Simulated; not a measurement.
Reactions of `C=NBF`.

Computed with an electronic-structure code on PBE0-D4/def2-TZVP structures; ΔE is electronic, products minus reactants. CCSD(T)/CBS is the MP2 limit (def2-TZVPP, def2-QZVPP) plus CCSD(T) − MP2 in def2-TZVPP, frozen cores. This one scheme is used for every species, atoms too. Open shells (•) are unrestricted, without spin–orbit coupling. Spin–orbit coupling would lower the free atoms: a little for B, C, F. def2 core potentials past Kr. For I, Sn outer-core shells are correlated without core-valence functions, so the limit isn't a true one: a few kJ/mol of doubt a bond, and 10 to 20 or more in all where bonds break to atoms. One conformer a species, not always the lowest.

Q: Order these by ΔE at CCSD(T)/CBS, lowest first. (Estimate.)
A. `C=NBF` + HI → `C=NBI` + H–F
B. `C=NBF` + `N[CH2][SnH3]` → `FBN[CH2][SnH3]` + `C=N`
C. `C=NBF` → B• + C• + F• + 3 H• + N•
D. `C=NBF` + SiH₄ → `C=NB[SiH3]` + H–F

A: B (-57.7 kJ/mol), A (+44.9 kJ/mol), D (+117.1 kJ/mol), C (+2880.5 kJ/mol).

Largest T1 diagnostic: 0.017, for `C=NB[SiH3]`.

Wall times of runs on species here (2 to 12 atoms): PBE0-D4/def2-TZVPP single point (9 runs), 0.15 to 6.5 s each; PBE0-D4/def2-TZVP vibrational analysis (9 runs), 1.2 s to 3.7 min each. They ran on 2 to 4 threads of various Arm Neoverse and Intel Xeon processors (where recorded). Some hosts were shared, and the program was a development build.
